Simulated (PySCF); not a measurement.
**Relativistic effects on the NMR shieldings of SMILES [cH]12->[Ba+2]3456789(<-[cH]1[cH]->3[cH-]->4[cH]->52)<-[cH]1[cH]->6[cH]->7[cH-]->8[cH]->91, C₁₀H₁₀Ba**

Geometry:
```tsv
atom	x (Å)	y (Å)	z (Å)
Ba1	0.957	-0.012	0.004
C2	-0.926	0.516	2.018
C3	0.102	1.184	2.719
C4	0.946	0.218	3.283
C5	0.452	-1.052	2.951
C6	-0.702	-0.887	2.165
H7	-1.852	0.968	1.671
H8	0.145	2.255	2.902
H9	1.776	0.418	3.954
H10	0.826	-1.999	3.331
H11	-1.425	-1.664	1.926
C12	-0.963	-0.348	-2.007
C13	-0.023	-1.194	-2.640
C14	0.951	-0.389	-3.245
C15	0.628	0.955	-3.004
C16	-0.548	0.998	-2.238
H17	-1.947	-0.648	-1.655
H18	-0.127	-2.270	-2.761
H19	1.756	-0.742	-3.884
H20	1.134	1.816	-3.433
H21	-1.159	1.880	-2.058
```

Level of theory for the GIAO shieldings: PBE/pcSseg-1 (x2c-TZVPall-2c with s functions decontracted on Ba), gas phase, Gaussian nuclear model, GFN1-xTB geometry (PySCF 2.14 with density-fitted X2C routines).

Equivalent atoms are averaged.

Isotropic shieldings, spin-free X2C:
| atoms | σ (ppm) |
| --- | --- |
| Ba1 | 5610 |
| C2/C3/C4/C5/C6/C12/C13/C14/C15/C16 | 61.2 |
| H7/H8/H9/H10/H11/H17/H18/H19/H20/H21 | 24.87 |

Question: What does spin–orbit coupling add to each value?

Answer: 
| atoms | place against the nearest atom past Zn | spin change | σ, full (ppm) |
| --- | --- | --- | --- |
| Ba1 | itself | +1331 | 6942 |
| C2/C3/C4/C5/C6/C12/C13/C14/C15/C16 | bonded | 0.0 | 61.2 |
| H7/H8/H9/H10/H11/H17/H18/H19/H20/H21 | 2 bonds away | -0.01 | 24.86 |

Spin change: spin–orbit X2C less spin-free X2C; at a heavy nucleus it also holds the spin-dependent field terms, which shield all compounds of the element alike (a few ppm at F already). Among H and C the largest spin change is at H7/H8/H9/H10/H11/H17/H18/H19/H20/H21 (2 bonds away): deshielded by 0.01 ppm, so its chemical shift rises against a spin-free estimate.

Question: How much does spin–orbit coupling lower the total energy, and what happens to the HOMO–LUMO gap?

Answer: With screened-nuclear spin–orbit coupling the energy falls by 48.5 eV, nearly all of it in the cores of the heavy atoms; the gap goes from 3.22 to 3.21 eV.

Timing: of two timed runs behind this (inputs of 21 atoms), the shorter took 5.5 min of wall time and the longer 21 min, on one thread of Intel Xeon at 2.5 GHz. The hosts were shared with other jobs.
